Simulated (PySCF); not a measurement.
The aim was a calculation of C2H5Si (SMILES [CH2][Si]C), doublet, geometry from GFN2-xTB with PySCF with DF-MP2/def2-SVP.

The PySCF input:
```python
from pyscf import gto, scf, mp

mol = gto.Mole()
mol.atom = '''
    C     1.619734    0.056699   -0.235519
    Si    0.027293   -0.309356    0.476269
    C    -1.502678    0.330857   -0.475355
    H     2.496467   -0.470912    0.112870
    H     1.839544    1.088766   -0.486028
    H    -1.257801    1.262184   -0.981913
    H    -1.812724   -0.389583   -1.228549
    H    -2.349924    0.515186    0.181094
'''
mol.basis = 'def2-svp'
mol.charge = 0
mol.spin = 1
mol.verbose = 3
mol.build()

mf = scf.UHF(mol)
mf = mf.density_fit(auxbasis='def2-universal-jkfit')
mf.kernel()

pt = mp.MP2(mf, frozen=7)
pt.kernel()
print('E(MP2) = %.10f' % pt.e_corr)
```

It wrote (shortened):

```
converged SCF energy = -367.325826774297  <S^2> = 0.78664296  2S+1 = 2.0363133
E(DFUMP2) = -367.690734598251  E_corr = -0.364907823954681
E(SCS-DFUMP2) = -367.69327641396  E_corr = -0.367449639663042
E(MP2) = -0.3649078240
```

### Question
Find the mistake and give the fix.

### Answer
pt.e_corr was printed as the total energy. The run ends without an error and prints the correlation energy, -0.36491 Eh, under the name of the total, which is -367.69073 Eh. Mend: pt.e_tot.
```diff
 pt.kernel()
-print('E(MP2) = %.10f' % pt.e_corr)
+print('E(MP2) = %.10f' % pt.e_tot)
```
